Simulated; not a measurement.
Reaction (formal exchange of groups at a Ge–C bond): `[OH][GeH2][CH2][SiH](O)Cl` + `C#CC` → `CC#[C][GeH2][OH]` + `C[SiH](O)Cl`

Isolated molecules relaxed with PBE0-D4/def2-TZVP; ΔE leaves out vibrations. CCSD(T)/CBS is the MP2 limit (def2-TZVPP, def2-QZVPP) plus CCSD(T) − MP2 in def2-TZVPP, frozen cores. This one scheme is used for every species. Functionals use def2-TZVPP. B3LYP here is the variant with VWN-RPA as its local correlation; programs differ in this. For Ge outer-core shells are correlated without core-valence functions, which leaves a few kJ/mol of doubt a bond. Scalar relativity is left out up to krypton. One conformer a species, not always the lowest.

`[OH][GeH2][CH2][SiH](O)Cl`:

```xyz
13

O    -1.940   -0.384    0.247
Ge   -0.565   -0.350    1.415
C     0.751    0.696    0.446
Si    1.046    0.100   -1.298
O    -0.351   -0.303   -2.024
Cl    1.955    1.609   -2.361
H    -2.679   -0.935    0.512
H    -1.056    0.313    2.715
H    -0.122   -1.801    1.687
H     1.695    0.697    1.000
H     0.389    1.727    0.414
H     1.999   -1.032   -1.319
H    -1.123   -0.339   -1.433
```

`C#CC`:

Cartesian coordinates in Å:
```
C -1.608 0.016 -0.553
C -0.473 0.005 -0.163
C 0.897 -0.009 0.309
H -2.614 0.026 -0.900
H 1.344 -0.998 0.179
H 1.506 0.712 -0.242
H 0.947 0.248 1.370
```

`CC#[C][GeH2][OH]`:

```xyz
11

C    -0.713   -0.151    2.397
C    -0.322   -0.203    1.004
C    -0.001   -0.249   -0.160
Ge    0.520   -0.306   -1.981
O     0.575    1.350   -2.630
H    -0.715   -1.152    2.836
H    -0.020    0.468    2.973
H    -1.715    0.270    2.505
H    -0.523   -1.027   -2.838
H     1.909   -0.959   -2.081
H     1.006    1.959   -2.025
```

`C[SiH](O)Cl`:

```xyz
9

C     0.581    0.229    1.011
Si    0.026   -0.248   -0.690
O    -1.159    0.716   -1.278
Cl   -0.639   -2.201   -0.602
H     1.392   -0.422    1.345
H     0.940    1.262    1.016
H    -0.238    0.144    1.730
H     1.112   -0.185   -1.688
H    -2.014    0.706   -0.845
```

**Question.** Is it downhill or uphill in electronic energy at CCSD(T)/CBS, and by how much? (Best estimate.)

**Answer.** The program gave: Downhill: ΔE = -2.2 kcal/mol.

**Question.** What do these levels give: PBE, B3LYP, CCSD/def2-TZVPP, HF/def2-QZVPP, MP2/def2-QZVPP, HF/CBS(def2)? (Estimate.)

**Answer.** The program gave: PBE -3.9, B3LYP -5.0, CCSD/def2-TZVPP -3.8, HF/def2-QZVPP -7.7, MP2/def2-QZVPP -2.9, HF/CBS(def2) -7.7 kcal/mol.

Largest T1 diagnostic among the species: 0.012.

The D4 term adds +2.3 kcal/mol with B3LYP and +1.2 kcal/mol with PBE0; it sums over pairs of atoms, weighted by their polarisabilities, and B3LYP, whose exchange is more repulsive, gets the larger term. In def2-TZVPP, CCSD(T) changes the Hartree–Fock value by +4.3 kcal/mol (the triples alone add +0.4 kcal/mol) and MP2 changes it by +4.1 kcal/mol.

Wall-clock times of runs on species here (7 to 13 atoms): PBE0-D4/def2-TZVPP single point (4 runs), 0.75 to 4.5 s each on 2 to 4 threads, plus one NVIDIA H100 GPU for one of the runs; MP2/def2-QZVPP single point (3 runs), 6.5 to 25 s each on 2 to 4 threads, plus one NVIDIA H100 GPU for one of the runs; PBE0-D4/def2-TZVP relaxation (4 runs), 4.9 to 74 s each on 2 to 4 threads, plus one NVIDIA H100 GPU for one of the runs; CCSD(T)/def2-TZVPP single point (4 runs), 7 s to 3.5 min each on 2 to 4 threads, plus one NVIDIA H100 GPU for one of the runs; PBE0-D4/def2-TZVP vibrational analysis (2 runs), 21 s to 2.5 min each on 2 to 4 threads. They ran on various AMD EPYC and Arm Neoverse processors (where recorded). Some hosts and some GPUs were shared, and the program was a development build.
